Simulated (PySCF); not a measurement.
Mean harmonic wavenumber (cm⁻¹) of eight silicon and germanium compounds: PBE-D3(BJ) beside PBE0-D3(BJ), computed with PySCF for isolated molecules in the bases named; differences from unrounded values. The eight are the first of their class met in an unordered collection, after screening for sound electronic states; none was chosen by its value. Each level has its own optimised geometry.

```csv
molecule,basis,PBE0-D3(BJ),PBE-D3(BJ),difference
"CH3FO3Si, SMILES O=CO[Si@H](F)O",def2-SVP,1087,1044,-44
"GeBr₂, SMILES [Br][Ge][Br] (connectivity only; charge and spin as stated), neutral, multiplicity 1",def2-SVP,229,218,-11
"Si(F)(OH)(SH)2 (FH₃OS₂Si), SMILES O[Si](F)(S)S",def2-SVP,912,877,-35
"ethenoxy(silyl)silane (C₂H₈OSi₂), SMILES C=CO[SiH2][SiH3]",def2-SVP,1188,1147,-41
"Si(H)(Cl)(Br)(vinyl) (C2H4BrClSi), SMILES C([SiH](Cl)Br)=C",def2-SVP,1143,1103,-39
"C3H9ClSi2, SMILES C/C=C(/[SiH3])[SiH2]Cl",def2-SVP,1179,1140,-40
"CH₁₁NOSi₃, SMILES N[SiH2]OC([SiH3])[SiH3]",def2-SVP,1123,1085,-38
"CHF2NO2Si, SMILES O=C=N[Si](O)(F)F",def2-SVP,860,825,-35
```

PBE-D3(BJ) lies below PBE0-D3(BJ) in 8 and above it in 0 of the eight; the mean signed difference is -35 and the largest -44 cm⁻¹.
